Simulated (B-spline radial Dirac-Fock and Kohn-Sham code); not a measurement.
Scattering functions of Cf⁹⁰⁺

System: Cf⁹⁰⁺, configuration [He] 2s2 2p4.

Input file task.json (cfg lists n, l and occupation; rrms is the nuclear radius in fm):

```json
{"items": [{
  "Z": 98,
  "q": 90,
  "cfg": [[1, 0, 2], [2, 0, 2], [2, 1, 4]],
  "A": 251,
  "rrms": 5.8435,
  "do": ["scatter"],
  "s": [0.0, 0.05, 0.1, 0.15, 0.2, 0.25, 0.3, 0.35, 0.4, 0.45, 0.5, 0.6, 0.7, 0.8, 0.9, 1.0, 1.1, 1.2, 1.4, 1.6, 1.8, 2.0, 2.5, 3.0, 3.5, 4.0, 5.0, 6.0],
  "pz": [0, 0.1, 0.2, 0.3, 0.4, 0.5, 0.6, 0.8, 1.0, 1.2, 1.4, 1.6, 1.8, 2.0, 2.5, 3.0, 4.0, 5.0, 7.0, 10.0, 15.0, 20.0, 30.0, 40.0, 60.0, 100.0],
  "hv_scatter": [1000, 2000, 5000, 8047.8, 17479.3, 30000, 200000, 500000]
}]}
```

Run with: `python xray_run.py task.json out`

Method: Dirac-Fock densities. Computed with a B-spline atomic structure program. f₀ is the Fourier transform of the spherical electron density, S the Waller-Hartree incoherent function, and s = sin θ/λ.

```
s (Å⁻¹)     f₀      S
      0  8.000  0.000
   0.05  8.000  0.000
    0.1  7.999  0.002
   0.15  7.997  0.004
    0.2  7.995  0.007
   0.25  7.992  0.010
    0.3  7.988  0.015
   0.35  7.984  0.020
    0.4  7.979  0.027
   0.45  7.974  0.034
    0.5  7.968  0.042
    0.6  7.954  0.060
    0.7  7.937  0.081
    0.8  7.918  0.106
    0.9  7.896  0.134
      1  7.873  0.165
    1.1  7.846  0.198
    1.2  7.817  0.235
    1.4  7.753  0.318
    1.6  7.680  0.411
    1.8  7.598  0.514
      2  7.508  0.627
    2.5  7.251  0.945
      3  6.954  1.305
    3.5  6.627  1.692
      4  6.278  2.094
      5  5.551  2.897
      6  4.833  3.643
```

f₀ starts at the number of electrons, 8. The sum of ⟨r²⟩ over the electrons is 0.01751 bohr².
